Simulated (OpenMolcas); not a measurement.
Ti2+ with 3 ligands (hydrogen cyanide (N-bound)) in trigonal planar coordination (D3h) at 2.04 Å. Ligand basis ANO-RCC-VDZP.
```
Ti    0.0000    0.0000    0.0000
N     2.0400    0.0000    0.0000
C     3.1900    0.0000    0.0000
H     4.2600    0.0000    0.0000
N    -1.0200    1.7667    0.0000
C    -1.5950    2.7626    0.0000
H    -2.1300    3.6893    0.0000
N    -1.0200   -1.7667    0.0000
C    -1.5950   -2.7626    0.0000
H    -2.1300   -3.6893    0.0000
```

```json
{
 "Program": "OpenMolcas 26.06",
 "Method": "SS-CASPT2, IPEA 0.25 Eh, imaginary shift 0.1 Eh (closed shells correlated: 3s 3p and the ligand valence shells)",
 "Basis": "ANO-RCC-VTZP [6s5p3d2f1g]",
 "Scalar Hamiltonian": "DKH2, point nucleus",
 "Active space": "2 electrons in 5 orbitals (3d)",
 "State averaging": "2S+1 = 3 even, 10 roots; 2S+1 = 1 even, 15 roots",
 "Spin-orbit coupling": "RASSI with atomic mean-field integrals over the reference wave functions"
}
```

**Question.** What is the spin-free ground state (labels of D3, the rotations of D3h)?

**Answer.** 3A2, 1-fold in its orbital part; it has the highest spin that d2 allows.

**Question.** Where is the first state of the same spin?

**Answer.** 3E at 1290 cm-1 above the ground state.

**Question.** What are the lowest two levels with spin-orbit coupling?

**Answer.** A 1-fold level A1, then a 2-fold level E 14 cm-1 above it. Their leading multiplicities are 3 (100 %) and 3 (100 %).

**Question.** What is χT at 300 K, and how does it compare with the textbook value?

**Answer.** The lowest level has 2S+1 = 3, for which the spin-only value is χT = S(S+1) / 2 = 1.000 cm3 K/mol (g = 2). The computed 1.090 at 300 K differs by +0.090, through orbital momentum, spin-orbit coupling and any other state in reach.

Roots that are degenerate in the reference are averaged as groups; the widest CASPT2 spread within a group is 120 cm-1 (the 2-fold group of multiplicity 1 near 14100 cm-1 above the lowest state of its run). Shifts and gaps below about the spread of the groups concerned are not significant. Over all roots computed the reference weight is 0.68 to 0.72; a low but even weight reflects the number of correlated electrons. The least metal-like active orbital is 85 % on the metal (Löwdin) and no ligand orbital is active, so the numbers are rough. Ligand-to-metal charge-transfer states are missing. With no ligand orbital active B as a rule stays too high, so bands that hang on it stand too high and its fall with covalency is understated. No π* orbital is active, which lowers the field, and the bond length is a model value, so 10Dq can be off either way by tens of per cent, and charge-transfer states below the high d-d states are missing. No measured value stands beside these numbers; the geometry was imposed, not optimised, and the real ion may take another.

Time and hardware: the OpenMolcas run behind this (10 atoms in its input) took 4.4 min (wall time) on one thread of Arm Neoverse V2. Launch command: `OMP_NUM_THREADS=1 MOLCAS_MEM=2457 MOLCAS_PROJECT=a pymolcas a.inp > a.log`. The host was shared, so the time is rough.
